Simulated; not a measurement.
Relaxation of C2H7FSi (intended: SMILES FCC[SiH3]; torsions set: F1-C2-C3-Si4 = -60 deg, C2-C3-Si4-H9 = 60 deg). Method: PBE0/def2-TZVP, restricted.

Input:
```yaml
crystal:
  periodic: [false, false, false]
  atoms:
    - { symbol: F, position_ang: [-1.4168, 1.2624, -0.7277] }
    - { symbol: C, position_ang: [-1.2556, -0.1062, -0.601] }
    - { symbol: C, position_ang: [-0.2844, -0.4246, 0.5306] }
    - { symbol: Si, position_ang: [1.4028, 0.3311, 0.2175] }
    - { symbol: H, position_ang: [-0.8852, -0.5265, -1.5604] }
    - { symbol: H, position_ang: [-2.243, -0.5616, -0.3762] }
    - { symbol: H, position_ang: [-0.1669, -1.5253, 0.6174] }
    - { symbol: H, position_ang: [-0.6845, -0.0327, 1.4894] }
    - { symbol: H, position_ang: [1.2765, 1.7922, 0.1106] }
    - { symbol: H, position_ang: [1.9567, -0.2074, -1.0337] }
    - { symbol: H, position_ang: [2.3003, -0.0015, 1.3336] }
basis:
  gaussian: { orbitals: def2-TZVP }
hamiltonian:
  xc: pbe0
magnetization:
  spin_polarized: false
relax:
  f_tol: 0.004
  max_steps: 150
  escape_saddle: false
```

Output:

```
[...]
the calculation of the forces begins
reference -12776.03329910 eV, -469.5105638357 hartree; 21, 21 occupied and 151, 151 virtual orbitals, 1092 factors
relax step   1: F+E_penalty+E_count = -12776.03326767 eV  Δ(F+E_penalty+E_count) = +0.000e0 eV  max|allowed force component| = 8.139e-1 eV/Å  Δτ_max = 0.0000 Å  (26 SCF iters, accepted)
these checks for a lower state are left out or cut short: starts, cluster_reference, orbital_swaps, neighbouring_geometries, increment
integrals: 0.08 GiB planned
1092 factors; their error is unknown
mean field: 0.76 GiB planned
mean field evaluation 16: about -12776.0287 eV, gradient 2.9e0 eV
mean field -12776.07999286 eV, -469.5122797995 hartree, gradient 9.6e-6 eV, S^2 0.000000; 0 other end points of the search recorded, 0 dependent functions left out
the calculation of the forces begins
reference -12776.08002434 eV, -469.5122809566 hartree; 21, 21 occupied and 151, 151 virtual orbitals, 1092 factors
relax step   2: F+E_penalty+E_count = -12776.07999286 eV  Δ(F+E_penalty+E_count) = -4.673e-2 eV  max|allowed force component| = 2.839e-1 eV/Å  Δτ_max = 0.0749 Å  (30 SCF iters, accepted)
these checks for a lower state are left out or cut short: starts, cluster_reference, orbital_swaps, neighbouring_geometries, increment
integrals: 0.08 GiB planned
1092 factors; their error is unknown
mean field: 0.76 GiB planned
mean field -12776.08564727 eV, -469.5124875953 hartree, gradient 9.6e-6 eV, S^2 0.000000; 0 other end points of the search recorded, 0 dependent functions left out
the calculation of the forces begins
reference -12776.08567872 eV, -469.5124887512 hartree; 21, 21 occupied and 151, 151 virtual orbitals, 1092 factors
relax step   3: F+E_penalty+E_count = -12776.08564727 eV  Δ(F+E_penalty+E_count) = -5.654e-3 eV  max|allowed force component| = 1.191e-1 eV/Å  Δτ_max = 0.0282 Å  (31 SCF iters, accepted)
these checks for a lower state are left out or cut short: starts, cluster_reference, orbital_swaps, neighbouring_geometries, increment
integrals: 0.08 GiB planned
1092 factors; their error is unknown
mean field: 0.76 GiB planned
mean field evaluation 32: about -12776.0871 eV, gradient 4.0e-1 eV
mean field -12776.08731814 eV, -469.5125489988 hartree, gradient 9.8e-6 eV, S^2 0.000000; 0 other end points of the search recorded, 0 dependent functions left out
the calculation of the forces begins
reference -12776.08734958 eV, -469.5125501540 hartree; 21, 21 occupied and 151, 151 virtual orbitals, 1092 factors
relax step   4: F+E_penalty+E_count = -12776.08731814 eV  Δ(F+E_penalty+E_count) = -1.671e-3 eV  max|allowed force component| = 5.875e-2 eV/Å  Δτ_max = 0.0337 Å  (30 SCF iters, accepted)
these checks for a lower state are left out or cut short: starts, cluster_reference, orbital_swaps, neighbouring_geometries, increment
integrals: 0.08 GiB planned
1092 factors; their error is unknown
mean field: 0.76 GiB planned
mean field -12776.08872118 eV, -469.5126005593 hartree, gradient 9.8e-6 eV, S^2 0.000000; 0 other end points of the search recorded, 0 dependent functions left out
the calculation of the forces begins
reference -12776.08875258 eV, -469.5126017133 hartree; 21, 21 occupied and 151, 151 virtual orbitals, 1092 factors
relax step   5: F+E_penalty+E_count = -12776.08872118 eV  Δ(F+E_penalty+E_count) = -1.403e-3 eV  max|allowed force component| = 9.620e-2 eV/Å  Δτ_max = 0.0407 Å  (29 SCF iters, accepted)
these checks for a lower state are left out or cut short: starts, cluster_reference, orbital_swaps, neighbouring_geometries, increment
integrals: 0.08 GiB planned
1092 factors; their error is unknown
mean field: 0.76 GiB planned
mean field -12776.08966319 eV, -469.5126351775 hartree, gradient 9.9e-6 eV, S^2 0.000000; 0 other end points of the search recorded, 0 dependent functions left out
the calculation of the forces begins
reference -12776.08969456 eV, -469.5126363304 hartree; 21, 21 occupied and 151, 151 virtual orbitals, 1092 factors
relax step   6: F+E_penalty+E_count = -12776.08966319 eV  Δ(F+E_penalty+E_count) = -9.420e-4 eV  max|allowed force component| = 8.806e-2 eV/Å  Δτ_max = 0.0552 Å  (30 SCF iters, accepted)
these checks for a lower state are left out or cut short: starts, cluster_reference, orbital_swaps, neighbouring_geometries, increment
integrals: 0.08 GiB planned
1092 factors; their error is unknown
mean field: 0.76 GiB planned
mean field -12776.09007431 eV, -469.5126502861 hartree, gradient 9.8e-6 eV, S^2 0.000000; 0 other end points of the search recorded, 0 dependent functions left out
the calculation of the forces begins
reference -12776.09010568 eV, -469.5126514388 hartree; 21, 21 occupied and 151, 151 virtual orbitals, 1092 factors
relax step   7: F+E_penalty+E_count = -12776.09007431 eV  Δ(F+E_penalty+E_count) = -4.111e-4 eV  max|allowed force component| = 4.660e-2 eV/Å  Δτ_max = 0.0314 Å  (30 SCF iters, accepted)
these checks for a lower state are left out or cut short: starts, cluster_reference, orbital_swaps, neighbouring_geometries, increment
integrals: 0.08 GiB planned
1092 factors; their error is unknown
mean field: 0.76 GiB planned
mean field evaluation 64: about -12776.0903 eV, gradient 9.8e-6 eV
mean field -12776.09026016 eV, -469.5126571159 hartree, gradient 9.8e-6 eV, S^2 0.000000; 0 other end points of the search recorded, 0 dependent functions left out
the calculation of the forces begins
reference -12776.09029152 eV, -469.5126582682 hartree; 21, 21 occupied and 151, 151 virtual orbitals, 1092 factors
relax step   8: F+E_penalty+E_count = -12776.09026016 eV  Δ(F+E_penalty+E_count) = -1.858e-4 eV  max|allowed force component| = 2.102e-2 eV/Å  Δτ_max = 0.0188 Å  (31 SCF iters, accepted)
these checks for a lower state are left out or cut short: starts, cluster_reference, orbital_swaps, neighbouring_geometries, increment
integrals: 0.08 GiB planned
1092 factors; their error is unknown
mean field: 0.76 GiB planned
mean field -12776.09028532 eV, -469.5126580406 hartree, gradient 9.8e-6 eV, S^2 0.000000; 0 other end points of the search recorded, 0 dependent functions left out
the calculation of the forces begins
reference -12776.09031668 eV, -469.5126591930 hartree; 21, 21 occupied and 151, 151 virtual orbitals, 1092 factors
relax step   9: F+E_penalty+E_count = -12776.09028532 eV  Δ(F+E_penalty+E_count) = -2.516e-5 eV  max|allowed force component| = 4.854e-3 eV/Å  Δτ_max = 0.0028 Å  (31 SCF iters, accepted)
these checks for a lower state are left out or cut short: starts, cluster_reference, orbital_swaps, neighbouring_geometries, increment
integrals: 0.08 GiB planned
1092 factors; their error is unknown
mean field: 0.76 GiB planned
mean field -12776.09028954 eV, -469.5126581956 hartree, gradient 9.8e-6 eV, S^2 0.000000; 0 other end points of the search recorded, 0 dependent functions left out
the calculation of the forces begins
reference -12776.09032090 eV, -469.5126593479 hartree; 21, 21 occupied and 151, 151 virtual orbitals, 1092 factors
relax step  10: F+E_penalty+E_count = -12776.09028954 eV  Δ(F+E_penalty+E_count) = -4.217e-6 eV  max|allowed force component| = 1.720e-3 eV/Å  Δτ_max = 0.0010 Å  (31 SCF iters, accepted)
integrals: 0.08 GiB planned
1092 factors; their error is unknown
mean field: 0.76 GiB planned
mean field evaluation 96: about -12776.0903 eV, gradient 7.2e-4 eV
mean field -12776.09028954 eV, -469.5126581956 hartree, gradient 9.8e-6 eV, S^2 0.000000; 1 other end points of the search recorded, 0 dependent functions left out
the calculation of the forces begins
reference -12776.09032090 eV, -469.5126593479 hartree; 21, 21 occupied and 151, 151 virtual orbitals, 1092 factors
Total energy: -12776.09032090 eV, -469.5126593479 hartree
Atom 0 at    -1.378300     1.186113    -0.891657 Å, force    -0.000633     0.000095     0.000046 eV/Å
Atom 1 at    -1.274683    -0.167232    -0.603518 Å, force     0.001720     0.000594     0.000540 eV/Å
Atom 2 at    -0.295741    -0.388907     0.524846 Å, force    -0.000780    -0.000709     0.000479 eV/Å
Atom 3 at     1.408422     0.365973     0.233553 Å, force    -0.000694     0.000609    -0.000576 eV/Å
Atom 4 at    -0.947134    -0.670852    -1.518607 Å, force    -0.000744    -0.000537    -0.000100 eV/Å
Atom 5 at    -2.279196    -0.519089    -0.349040 Å, force     0.000798     0.000365     0.000039 eV/Å
Atom 6 at    -0.167628    -1.468055     0.665748 Å, force    -0.000184     0.000109    -0.000029 eV/Å
Atom 7 at    -0.705013     0.002516     1.461707 Å, force     0.000043    -0.000068    -0.000594 eV/Å
Atom 8 at     1.379486     1.847663     0.304588 Å, force    -0.000134    -0.000291     0.000006 eV/Å
Atom 9 at     1.916842    -0.048412    -1.102667 Å, force     0.000526     0.000024    -0.000122 eV/Å
Atom 10 at     2.342845    -0.139817     1.275147 Å, force     0.000082    -0.000192     0.000312 eV/Å
Dipole moment:    -0.079241    -0.390377     0.129138 e Å
```

Vibrations at the relaxed geometry, end of the output:

```
Atom 3 at     1.408422     0.365973     0.233553 Å, force    -0.000745     0.000603    -0.000598 eV/Å
Atom 4 at    -0.947134    -0.670852    -1.518607 Å, force    -0.000740    -0.000536    -0.000081 eV/Å
Atom 5 at    -2.279196    -0.519089    -0.349040 Å, force     0.000803     0.000369     0.000043 eV/Å
Atom 6 at    -0.167628    -1.468055     0.665748 Å, force    -0.000245     0.000124    -0.000118 eV/Å
Atom 7 at    -0.705013     0.002516     1.461707 Å, force     0.000044    -0.000057    -0.000595 eV/Å
Atom 8 at     1.379487     1.847663     0.304588 Å, force    -0.000127    -0.000285     0.000003 eV/Å
Atom 9 at     1.916842    -0.048412    -1.102667 Å, force     0.000576     0.000006    -0.000104 eV/Å
Atom 10 at     2.342845    -0.139817     1.275148 Å, force     0.000078    -0.000180     0.000315 eV/Å
Dipole moment:    -0.079241    -0.390379     0.129139 e Å
Vibrations: 84.09 144.59 209.51 422.62 520.45 608.83 698.20 819.49 925.03 943.08 952.71 962.80 1000.43 1098.19 1206.98 1225.02 1313.34 1413.16 1431.20 1511.97 2218.30 2222.56 2245.63 3045.25 3052.74 3089.74 3106.37 cm⁻¹, zero-point energy 2.260992 eV
```

Outcome: the intended bonds are there; minimum. Another start of this set ends 0.78 kcal/mol lower at this level (same bonds; that end against this one: another conformation, F–C–C–Si torsions of magnitude 180° against 54°; Cs). Bonds are judged by distance (1.2 times the sum of covalent radii, 1.32 for bridging hydrogen, 1.5 where pieces are held stiffly; atoms across a flat four-ring of two O, N, S or halogen bridges, and doubly bridged s-block atoms, are not joined).
